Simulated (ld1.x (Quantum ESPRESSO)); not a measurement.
## scandium PAW: all-electron and pseudo phase curves

- Element: Sc
- Generator: ld1.x (Quantum ESPRESSO) 7.5
- Type: PAW
- Functional: PBEsol
- Relativity: scalar-relativistic
- Frozen core: [Ne]
- Valence charge: 11
- Reference configuration: 3s2 3p6 3d1 4s2 4p0
- Partial waves: 3s (bound): rcut 1.55, rcutus 2.10 bohr; 4s (bound): rcut 1.55, rcutus 2.10 bohr; 3p (bound): rcut 1.75, rcutus 2.00 bohr; 4p (bound, empty): rcut 1.75, rcutus 2.00 bohr; 3d (bound): rcut 2.35, rcutus 2.80 bohr; 3d channel at 1.45 Ry: rcut 2.35, rcutus 2.80 bohr
- Local potential: all-electron potential smoothed inside 1.50 bohr (lloc = -1)
- Core correction: Bessel-smoothed model core, default radius (core density twice the valence density)
- Augmentation charge: BESSEL, radius 1.65 bohr

The phase is arctan(r·u′/u) with u = r·R(r), unwrapped; energies in Ry, scanned from -6 to 5 Ry. A pole is an energy at which the radial function vanishes at the test radius. The pseudo phase is shifted by a multiple of π to meet the all-electron one at the reference energy, and phase errors are pseudo minus all-electron; the curves can meet again beyond the range given. Levels narrower than the energy grid can be missing from the lists of poles.

Q: For each channel, where are the poles, and over which energies does the pseudopotential scatter like the atom?

A:

```csv
channel,radius (bohr),reference energy (Ry),"poles, all-electron","poles, pseudo",unbroken range about the reference energy with phases within 0.05 rad,phase error 1 Ry above the reference energy (rad)
s,3.04,-0.31,"-4.02, 1.42","-4.02, 1.43",below 3.7,+0.001
p,3.04,-0.11,"-2.44, 2.18","-2.44, -1.02, 1.52",-0.9 to 0.3,-0.096
d,3.04,-0.24,"-0.03, 3.39","-0.03, 3.37",the whole range,-0.001
```

The ghost test of this file was not conclusive. Its overlap operator is not positive definite in a basis up to 400 Ry (lowest eigenvalue s -0.01, p -5.08), so the file is unfit for use: the generalised eigenproblem breaks down once the basis is large enough, and its test numbers describe a broken file.

Phases in the s channel:

```json
{"E (Ry)": "-6.00", "all-electron": "1.427", "pseudo": "1.427"}
{"E (Ry)": "-5.74", "all-electron": "1.423", "pseudo": "1.423"}
{"E (Ry)": "-5.48", "all-electron": "1.418", "pseudo": "1.418"}
{"E (Ry)": "-5.22", "all-electron": "1.413", "pseudo": "1.414"}
{"E (Ry)": "-4.96", "all-electron": "1.408", "pseudo": "1.408"}
{"E (Ry)": "-4.70", "all-electron": "1.401", "pseudo": "1.402"}
{"E (Ry)": "-4.44", "all-electron": "1.393", "pseudo": "1.393"}
{"E (Ry)": "-4.18", "all-electron": "1.371", "pseudo": "1.371"}
{"E (Ry)": "-3.92", "all-electron": "-1.727", "pseudo": "-1.727"}
{"E (Ry)": "-3.66", "all-electron": "-1.753", "pseudo": "-1.753"}
{"E (Ry)": "-3.40", "all-electron": "-1.766", "pseudo": "-1.766"}
{"E (Ry)": "-3.14", "all-electron": "-1.778", "pseudo": "-1.778"}
{"E (Ry)": "-2.88", "all-electron": "-1.791", "pseudo": "-1.790"}
{"E (Ry)": "-2.62", "all-electron": "-1.806", "pseudo": "-1.806"}
{"E (Ry)": "-2.36", "all-electron": "-1.823", "pseudo": "-1.823"}
{"E (Ry)": "-2.10", "all-electron": "-1.846", "pseudo": "-1.846"}
{"E (Ry)": "-1.84", "all-electron": "-1.874", "pseudo": "-1.874"}
{"E (Ry)": "-1.58", "all-electron": "-1.912", "pseudo": "-1.912"}
{"E (Ry)": "-1.32", "all-electron": "-1.966", "pseudo": "-1.966"}
{"E (Ry)": "-1.06", "all-electron": "-2.049", "pseudo": "-2.048"}
{"E (Ry)": "-0.80", "all-electron": "-2.191", "pseudo": "-2.191"}
{"E (Ry)": "-0.54", "all-electron": "-2.482", "pseudo": "-2.482"}
{"E (Ry)": "-0.28", "all-electron": "-3.117", "pseudo": "-3.117"}
{"E (Ry)": "-0.02", "all-electron": "-3.887", "pseudo": "-3.887"}
{"E (Ry)": "0.24", "all-electron": "-4.284", "pseudo": "-4.284"}
{"E (Ry)": "0.50", "all-electron": "-4.470", "pseudo": "-4.470"}
{"E (Ry)": "0.76", "all-electron": "-4.574", "pseudo": "-4.573"}
{"E (Ry)": "1.02", "all-electron": "-4.641", "pseudo": "-4.640"}
{"E (Ry)": "1.28", "all-electron": "-4.690", "pseudo": "-4.689"}
{"E (Ry)": "1.54", "all-electron": "-4.729", "pseudo": "-4.728"}
{"E (Ry)": "1.80", "all-electron": "-4.763", "pseudo": "-4.762"}
{"E (Ry)": "2.06", "all-electron": "-4.796", "pseudo": "-4.793"}
{"E (Ry)": "2.32", "all-electron": "-4.828", "pseudo": "-4.825"}
{"E (Ry)": "2.58", "all-electron": "-4.864", "pseudo": "-4.859"}
{"E (Ry)": "2.84", "all-electron": "-4.906", "pseudo": "-4.899"}
{"E (Ry)": "3.10", "all-electron": "-4.961", "pseudo": "-4.949"}
{"E (Ry)": "3.36", "all-electron": "-5.039", "pseudo": "-5.019"}
{"E (Ry)": "3.62", "all-electron": "-5.166", "pseudo": "-5.126"}
{"E (Ry)": "3.88", "all-electron": "-5.410", "pseudo": "-5.316"}
{"E (Ry)": "4.14", "all-electron": "-5.953", "pseudo": "-5.716"}
{"E (Ry)": "4.40", "all-electron": "-6.769", "pseudo": "-6.463"}
{"E (Ry)": "4.66", "all-electron": "-7.248", "pseudo": "-7.084"}
{"E (Ry)": "4.92", "all-electron": "-7.464", "pseudo": "-7.376"}
```

Timing: the run behind this took 3.4 s of wall time on one thread (processor not recorded).
